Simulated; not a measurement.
Reactions of C2HCl3Zr, SMILES `C#[C][Zr]([Cl])([Cl])[Cl]`.

Isolated molecules relaxed with PBE0-D4/def2-TZVP; ΔE leaves out vibrations. CBS: MP2 limit from def2 TZ/QZ plus the TZ coupled-cluster correction, frozen cores. This one scheme is used for every species. DFT in def2-TZVPP. def2 core potentials past Kr. For Ge, In, Zr outer-core shells are correlated without core-valence functions, which leaves a few kJ/mol of doubt a bond. Scalar relativity is left out up to krypton. One conformer a species, not always the lowest.

| reaction | revPBE-D4 (kJ/mol) | ωB97M-V (kJ/mol) | ωB97X-V (kJ/mol) |
| --- | --- | --- | --- |
| `C#[C][Zr]([Cl])([Cl])[Cl]` + `CO[Si](F)(Cl)Cl` → `C#[C][Zr]([Cl])([Cl])[O]C` + `F[Si](Cl)(Cl)Cl` | 17 | 23 | 21 |
| `C#[C][Zr]([Cl])([Cl])[Cl]` + HCl → `[Cl][Zr]([Cl])([Cl])[Cl]` + `C#C` | -126 | -134 | -135 |
| `C#[C][Zr]([Cl])([Cl])[Cl]` + `[F][InH][Cl]` → `[F][Zr]([Cl])([Cl])[Cl]` + `C#[C][InH][Cl]` | -107 | -120 | -121 |
| `C#[C][Zr]([Cl])([Cl])[Cl]` + `CC(C)[NH][Ge]([Cl])([Cl])[Cl]` → `CC(C)[NH][Zr]([Cl])([Cl])[Cl]` + `C#[C][Ge]([Cl])([Cl])[Cl]` | -43 | -45 | -46 |

(1) Give the CCSD(T)/CBS values in the same order. (Best estimate.)

Largest T1 diagnostic: 0.016, for `C#[C][Zr]([Cl])([Cl])[O]C`.

## Answers

(1) The calculation gave: 26, -132, -112, -46 kJ/mol.

Wall-clock times of runs on species here: PBE0-D4/def2-TZVP vibrational analysis (13 runs), 1.5 s to 6.7 min each. They ran on 2 to 5 threads of various AMD EPYC, Arm Neoverse and Intel Xeon processors (where recorded), plus one NVIDIA H100 GPU for 4 of the runs. Some shared hosts and GPUs; development build.
